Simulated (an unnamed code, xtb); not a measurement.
Molecule: HSe, net charge 1, triplet state. SMILES: [SeH+]

Atoms: Se1, H2. Bonds: Se1-H2.

Optimised bond lengths (Å) and angles (degrees) at several levels: GFN2-xTB with xtb; HF/def2-TZVP with the unnamed code; PBE/def2-TZVP with the unnamed code; B3LYP-D3(BJ)/def2-TZVP with the unnamed code; MP2/def2-TZVP with the unnamed code.

| coordinate | GFN2-xTB | HF/def2-TZVP | PBE/def2-TZVP | B3LYP-D3(BJ)/def2-TZVP | MP2/def2-TZVP |
|---|---|---|---|---|---|
| Se1-H2 | 1.463 | 1.472 | 1.506 | 1.495 | 1.484 |
